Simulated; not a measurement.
Reactions of CH$_{4}$ClFSi (`C[SiH](F)Cl`).

Isolated molecules relaxed with PBE0-D4/def2-TZVP; ΔE leaves out vibrations. CBS: MP2 limit from def2 TZ/QZ plus the TZ coupled-cluster correction, frozen cores. This one scheme is used for every species, atoms too. Open shells (•) are unrestricted, without spin–orbit coupling. Spin–orbit coupling would lower the free atoms: a little for C, Cl, F, Si. Bonds to Se, Ti are less sure, by a few kJ/mol each and by 10 to 20 or more in all where they break to atoms, as the def2 sets lack core-valence functions. Scalar relativity is left out up to krypton. One conformer a species, not always the lowest.

```
                                                                              reaction  CCSD/CBS(def2) (kJ/mol)
                                                      `C[SiH](F)Cl` → `CCl` + `F[SiH]`                      389
                                `C[SiH](F)Cl` + `O=CC(O)F` → `C[Si](F)(F)Cl` + `O=CCO`                     -215
                                                      `C[SiH](F)Cl` → Cl• + `C[SiH]F`•                      493
                                            `C[SiH](F)Cl` → C• + Cl• + F• + 4 H• + Si•                     2932
`C[SiH](F)Cl` + `[SH][Ti]([SH])([Cl])[Cl]` → `C[SiH](F)S` + `[SH][Ti]([Cl])([Cl])[Cl]`                       -9
                                     `C[SiH](F)Cl` + `N=C=O` → `C[SiH](Cl)N=C=O` + H–F                       44
                                         `C[SiH](F)Cl` + H₂Se → `C[SiH](F)[SeH]` + HCl                       41
               `C[SiH](F)Cl` + `O[SiH2][SiH](O)F` → `C[SiH](Cl)[SiH2]O` + `O[SiH](F)F`                      -27
                                                `C[SiH](F)Cl` → `[CH3]`• + `F[SiH]Cl`•                      413
                                 `C[SiH](F)Cl` + `C[SiH3]` → `C[SiH2][SiH](F)Cl` + CH₄                       15
```

(1) Give the CCSD(T)/CBS values in the same order. (Best estimate.)

Largest T1 diagnostic: 0.027, for `[SH][Ti]([SH])([Cl])[Cl]`, so its coupled-cluster energy is less sure.

## Answers

(1) The calculation gave: 390, -213, 503, 2967, -7, 43, 40, -27, 420, 13 kJ/mol.

Wall-clock times of runs on species here (2 to 12 atoms): PBE0-D4/def2-TZVP relaxation (24 runs), 0.65 to 60 s each; PBE0-D4/def2-TZVP vibrational analysis (22 runs), 1.2 s to 3.7 min each. They ran on 2 to 4 threads of various AMD EPYC, Arm Neoverse and Intel Xeon processors (where recorded). Some hosts were shared, and the program was a development build.
